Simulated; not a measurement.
Members of the series diradicals and antiaromatic rings; each row names its spin state. Isolated molecules, 0 K electronic values unless said otherwise. One relaxed conformer stands for each flexible species; it need not be the lowest. Strings in code marks are SMILES.

Quantity: adiabatic spin-state energy, in eV. The DFT solution of `[c]1cc[c]cc1` is unstable or spin-contaminated; the geometry comes from it.

Level 1: B3LYP/cc-pVTZ // B3LYP-D3(BJ)/def2-TZVP
Level 2: PBE/cc-pVTZ // B3LYP-D3(BJ)/def2-TZVP
Level 3: r2SCAN/cc-pVTZ // B3LYP-D3(BJ)/def2-TZVP
Level 4: r2SCAN0/cc-pVTZ // B3LYP-D3(BJ)/def2-TZVP

| species | level 1 | level 2 | level 3 | level 4 |
|---|---|---|---|---|
| `C1=CC=C1`: multiplicity 3 minus multiplicity 1 | 0.259 | 0.235 | -0.046 | -0.086 |
| `B1C=CC=C1`: multiplicity 3 minus multiplicity 1 | 0.83 | … | 0.59 | … |
| `[c]1cc[c]cc1`: multiplicity 3 minus multiplicity 1 | -0.57 | -0.076 | … | -1.17 |

Question: Fill in the missing entries.

Answer: 
- `B1C=CC=C1`: multiplicity 3 minus multiplicity 1, level 2: 0.78
- `B1C=CC=C1`: multiplicity 3 minus multiplicity 1, level 4: 0.59
- `[c]1cc[c]cc1`: multiplicity 3 minus multiplicity 1, level 3: -0.56
